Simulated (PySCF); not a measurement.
Spin states and ions at one geometry of [Ra(H2O)5]2+

PySCF 2.14.0, RKS PBE0, Ra CRENBL with ECP78, O def2-SVP, H def2-SVP; non-relativistic Hamiltonian with scalar-relativistic core potentials where named; density fitting; no spin-orbit coupling; singlets restricted, open shells unrestricted. The geometry is relaxed for charge +2, singlet, vacuum:

```xyz
16

Ra    0.0105    0.0000    0.0000
O     0.0355    0.0275    2.8043
H    -0.4129    0.6351    3.4113
H     0.4568   -0.6124    3.3969
O     0.0355   -0.0275   -2.8043
H    -0.4129   -0.6351   -3.4113
H     0.4568    0.6124   -3.3969
O     2.7918    0.0000    0.0000
H     3.3916   -0.4336   -0.6255
H     3.3916    0.4336    0.6255
O    -1.4236    2.3866   -0.0283
H    -1.1140    3.2843    0.1650
H    -2.3447    2.5198   -0.2990
O    -1.4236   -2.3866    0.0283
H    -2.3447   -2.5198    0.2990
H    -1.1140   -3.2843   -0.1650
```

Energies count from the relaxed state; an electron taken off or put on is at rest in vacuum. Charges and spins are Mulliken's.

Task: Order these states by energy, lowest first.
A. charge +2, triplet, vacuum
B. charge +1, doublet, vacuum
C. charge +3, doublet, vacuum
D. charge +2, singlet, vacuum

Result: B (-6.50 eV), D (0.00 eV), A (8.25 eV), C (18.67 eV).

Task: How do charge and spin on the first atom follow?

Result: 
```csv
state,spin squared,charge on Ra1 (e),spin on Ra1 (e),dipole about the centre of mass (D)
"charge +2, singlet, vacuum",0.00,1.32,0.00,0.15
"charge +2, triplet, vacuum",2.00,0.59,0.81,0.74
"charge +3, doublet, vacuum",0.75,1.42,-0.03,0.24
"charge +1, doublet, vacuum",0.75,0.47,0.87,0.02
```

With an electron taken off (doublet) the charges change, summed by element, by Ra +0.09 e, O +0.53 e, H +0.38 e. The vertical ionisation energy is 18.67 eV, against −ε(HOMO) = 16.92 eV of the relaxed state. The level lies 1.8 eV too high, as is usual for semilocal functionals and global hybrids, which keep a self-interaction error.

With an electron put on (doublet) the charges change, summed by element, by Ra -0.86 e, O +0.18 e, H -0.33 e. The vertical electron affinity is 6.50 eV, against −ε(LUMO) = 7.70 eV of the relaxed state.

Open shells may have lower solutions than those found.

Timing: 5 timed runs behind this (inputs of 16 atoms) took 4.7 s to 2.4 min of wall time each (median 20 s), on 4 threads of AMD EPYC 7R43 (Zen 3). The hosts were shared with other jobs.
